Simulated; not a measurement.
Results of a calculation; reference values are marked as such.
Species: Hs IV. Configuration: [Rn] 5f14 6d4 7s1. Level of theory: Dirac Kohn-Sham, PBEsol, spin-unpolarised, spherical densities, point nucleus; open shells are shared between the two j in proportion to 2j + 1 (a radial shooting solver on a logarithmic mesh with Libxc functionals).

Unscreened Slater integrals over Kohn-Sham orbitals (eV). Large and small components are both included.

| integral | value |
|---|---|
| F0(6d5/2,6d5/2) | 13.269 |
| F2(6d5/2,6d5/2) | 7.1494 |
| F4(6d5/2,6d5/2) | 4.8089 |
| F0(6d5/2,7s1/2) | 11.380 |
| G2(6d5/2,7s1/2) | 4.3132 |
| F0(6d5/2,6d3/2) | 13.616 |
| F2(6d5/2,6d3/2) | 7.3127 |
| G2(6d5/2,6d3/2) | 7.2814 |
| G4(6d5/2,6d3/2) | 4.9007 |
| F0(6d5/2,6p3/2) | 15.062 |
| F2(6d5/2,6p3/2) | 7.5312 |
| G1(6d5/2,6p3/2) | 8.6438 |
| G3(6d5/2,6p3/2) | 5.4426 |
| F0(7s1/2,7s1/2) | 10.337 |
| F0(7s1/2,6d3/2) | 11.560 |
| G2(7s1/2,6d3/2) | 3.9100 |
| F0(7s1/2,6p3/2) | 12.265 |
| G1(7s1/2,6p3/2) | 1.9354 |
| F0(6d3/2,6d3/2) | 14.001 |
| F2(6d3/2,6d3/2) | 7.5361 |
| F0(6d3/2,6p3/2) | 15.630 |
| F2(6d3/2,6p3/2) | 8.0351 |
| G1(6d3/2,6p3/2) | 9.6367 |
| G3(6d3/2,6p3/2) | 6.0529 |
| F0(6p3/2,6p3/2) | 18.210 |
| F2(6p3/2,6p3/2) | 9.9993 |

The calculation behind this took 0.22 s on one thread (processor not recorded).
